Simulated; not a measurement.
Reactions of `CC(C)S[SiH3]`.

Isolated molecules relaxed with PBE0-D4/def2-TZVP; ΔE leaves out vibrations. CCSD(T)/CBS adds triple-zeta CCSD(T) − MP2 to the extrapolated MP2 energy (def2 sets, frozen cores). This one scheme is used for every species. DFT in def2-TZVPP. Open shells (•) are unrestricted, without spin–orbit coupling. def2 core potentials past Kr. For Br, Ge, Sn outer-core shells are correlated without core-valence functions, which leaves a few kJ/mol of doubt a bond. Scalar relativity is left out up to krypton. One conformer a species, not always the lowest.

```
                                                                      reaction  CCSD(T)/CBS(def2) (kJ/mol)
`CC(C)S[SiH3]` + `[CH3][SnH]([OH])[SH]` → `C[O][SnH]([CH3])[SH]` + `CCS[SiH3]`                          67
                                       `CC(C)S[SiH3]` + H₂ → `CCS[SiH3]` + CH₄                           ?
           `CC(C)S[SiH3]` + `N=[CH][SnH3]` → `[SiH3]/N=[CH]\[SnH3]` + `CC(C)S`                          22
    `CC(C)S[SiH3]` + `O[SiH](O)N[SiH2]F` → `C[SiH](F)N[SiH](O)O` + `CCS[SiH3]`                         -44
                                   `CC(C)S[SiH3]` + H–F → `CC(F)S[SiH3]` + CH₄                          38
           `CC(C)S[SiH3]` + `C[Si](O)(O)Br` → `C[Si](O)(Br)O[SiH3]` + `CC(C)S`                           ?
                                      `CC(C)S[SiH3]` → `CC(C)[S]`• + `[SiH3]`•                         374
            `CC(C)S[SiH3]` + `[OH][GeH2][F]` → `[F][GeH2][O][SiH3]` + `CC(C)S`                         -43
                 `CC(C)S[SiH3]` + `C[SiH](N)O` → `C[SiH](N)O[SiH3]` + `CC(C)S`                         -50
                              `CC(C)S[SiH3]` → `CCS[SiH3]` + `[CH2]` (triplet)                           ?
```

(1) Fill in the missing values. (Best estimate.)

Largest T1 diagnostic: 0.015, for `[SiH3]`•.

Answers

(1) Computed: `CC(C)S[SiH3]` + H₂ → `CCS[SiH3]` + CH₄: -59.0 kJ/mol; `CC(C)S[SiH3]` + `C[Si](O)(O)Br` → `C[Si](O)(Br)O[SiH3]` + `CC(C)S`: -50.1 kJ/mol; `CC(C)S[SiH3]` → `CCS[SiH3]` + `[CH2]` (triplet): +444.2 kJ/mol.

Wall-clock times of runs on species here (2 to 15 atoms): PBE0-D4/def2-TZVPP single point (22 runs), 0.05 to 14 s each on 2 to 4 threads, plus one NVIDIA H100 GPU for 6 of the runs; PBE0-D4/def2-TZVP vibrational analysis (14 runs), 0.15 s to 6.6 min each on 2 to 4 threads, plus one NVIDIA H100 GPU for one of the runs. They ran on various AMD EPYC, Arm Neoverse and Intel Xeon processors (where recorded). Some hosts and some GPUs were shared with other jobs. The program was a development build.
